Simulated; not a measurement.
Species: At+. Configuration: [Hg] 6p4 (the NIST ground configuration).

Method: Dirac Kohn-Sham, BLYP, spin-unpolarised, spherical densities, finite nucleus; open shells fill j = l - 1/2 first; Fermi nuclear charge, rms radius 5.5391 fm; computed with a radial shooting solver on a logarithmic mesh with Libxc functionals.

Energy parts (hartree):
total: -22920.3668
kinetic: 27022.9981
electron-nucleus: -58259.0371
Hartree: 8732.1477
exchange-correlation: -416.4755

Orbitals (lengths in bohr, moments of r in powers of bohr; r(90%) holds 90 % of the orbital's charge):
orbital	occ.	eigenvalue (hartree)	<r^2>	r(90%)
1s1/2	2	-3516.466	0.0003254	0.0281
2s1/2	2	-637.2007	0.004856	0.100
2p1/2	2	-613.1476	0.003394	0.0872
2p3/2	4	-517.5851	0.004570	0.0995
3s1/2	2	-155.6646	0.03142	0.244
3p1/2	2	-144.6885	0.02843	0.235
3p3/2	4	-123.1473	0.03470	0.259
3d3/2	4	-105.1448	0.02632	0.233
3d5/2	6	-100.6141	0.02801	0.239
4s1/2	2	-36.87376	0.1490	0.521
4p1/2	2	-32.04343	0.1503	0.527
4p3/2	4	-26.66283	0.1803	0.577
4d3/2	4	-18.80076	0.1847	0.595
4d5/2	6	-17.79738	0.1948	0.611
4f5/2	6	-7.55108	0.2045	0.653
4f7/2	8	-7.31238	0.2102	0.662
5s1/2	2	-7.12279	0.6975	1.12
5p1/2	2	-5.39388	0.7839	1.20
5p3/2	4	-4.29583	0.9539	1.32
5d3/2	4	-1.83435	1.395	1.64
5d5/2	6	-1.69028	1.491	1.69
6s1/2	2	-0.99952	4.185	2.78
6p1/2	2	-0.60546	5.931	3.36
6p3/2	2	-0.48387	7.647	3.83
7s1/2	0	-0.20041	28.88	7.31

The highest occupied level is 6p3/2 at -13.167 eV. The electron density at the nucleus is 3.505e+06 e/bohr^3.

Run on one thread of a shared host, so times are rough (Arm Neoverse V2): 0.18 s of CPU time, 0.18 s wall, 15 iterations on 2398 mesh points.
